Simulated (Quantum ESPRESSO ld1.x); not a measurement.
Q: The aim is the actinium ion Ac+ in [Rn] 7s2. What will ld1.x (Quantum ESPRESSO 7.5) do with this input?

```
 &input
    zed=89.0,
    iswitch=1,
    rel=1,
    dft='PZ',
    config='[Rn] 7s2',
    verbosity='high',
    atom='Ac',
    prefix='ld1',
    max_out_wfc=37,
    file_charge='ld1.rho',
 /
```

A: Harmless. atom and zed name the same element, and the result equals that of the sound run.

Output (excerpt):

```
     Program LD1 v.7.5 starts

     --------------------------- All-electron run ----------------------------

     scalar relativistic calculation

     atomic number is 89.00
     dft =PZ   lsd =0 sic =0 latt =0  beta=0.20 tr2=1.0E-14
     Exchange-correlation= PZ
                           (   1   1   0   0   0   0   0)
     mesh =2137 r(mesh) =  99.42103 a.u. xmin = -8.00 dx = 0.00800
     1 Ry =  13.60569312 eV, c = 137.03599908

     n l     nl                  e(Ry)          e(Ha)          e(eV)
     1 0     1S 1( 2.00)   -7868.121397195   -3934.060698597-107051.2451847
     2 0     2S 1( 2.00)   -1453.039866239    -726.519933119 -19769.6145155
     2 1     2P 1( 6.00)   -1220.175264494    -610.087632247 -16601.3302050
     3 0     3S 1( 2.00)    -362.713820861    -181.356910430  -4934.9729381
     3 1     3P 1( 6.00)    -297.540920298    -148.770460149  -4048.2504531
     4 0     4S 1( 2.00)     -90.458380253     -45.229190127  -1230.7489621
     4 1     4P 1( 6.00)     -69.148087233     -34.574043616   -940.8076549
     3 2     3D 1(10.00)    -238.164211381    -119.082105690  -3240.3891729
     5 0     5S 1( 2.00)     -19.850127955      -9.925063978   -270.0747494
     5 1     5P 1( 6.00)     -13.398895508      -6.699447754   -182.3012605
     4 2     4D 1(10.00)     -46.761131406     -23.380565703   -636.2176040
     6 0     6S 1( 2.00)      -3.522939165      -1.761469583    -47.9320292
     5 2     5D 1(10.00)      -6.421369826      -3.210684913    -87.3671873
     4 3     4F 1(14.00)     -22.658193284     -11.329096642   -308.2804245
     6 1     6P 1( 6.00)      -1.998696284      -0.999348142    -27.1936483
     7 0     7S 1( 2.00)      -0.696660566      -0.348330283     -9.4785499

     final scf error:  9.9E-15 reached in  26 iterations

     Etot =  -51381.261365 Ry,  -25690.630682 Ha, -699077.674400 eV

     Ekin =   59686.294257 Ry,   29843.147128 Ha,  812073.403308 eV
     Encl = -129427.657576 Ry,  -64713.828788 Ha,-1760952.990603 eV
     Eh   =   19223.344756 Ry,    9611.672378 Ha,  261546.929554 eV
     Exc  =    -863.242802 Ry,    -431.621401 Ha,  -11745.016658 eV
```

Run on one thread of a shared host, so times are rough (Intel(R) Xeon(R) Processor @ 2.60GHz): 0.56 s of CPU time, 1.1 s wall, 26 iterations on 2137 mesh points.
